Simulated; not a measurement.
Task: Coulomb parameter of the 5f shell of the californium ion Cf3+ in the model configuration [Rn] 5f8 7s1, as a second difference U = [E(n + 0.5) + E(n - 0.5) - 2 E(n)] / (0.5)^2 with all orbitals relaxed. "Bare": the charge of the atom changes with n. "Screened": the 7s shell takes up the change at fixed total charge, which measures U(5f,5f) + U(7s,7s) - 2 U(5f,7s). Method: Dirac Kohn-Sham, BLYP, spin-unpolarised, spherical densities, point nucleus; open shells are shared between the two j in proportion to 2j + 1; computed with a radial shooting solver on a logarithmic mesh with Libxc functionals. Estimate both.

Result: U(bare) = 15.854 eV, U(screened by 7s) = 4.835 eV.

Cost: 5 timed runs behind this took 0.21 s of wall time each, on one thread (processor not recorded).
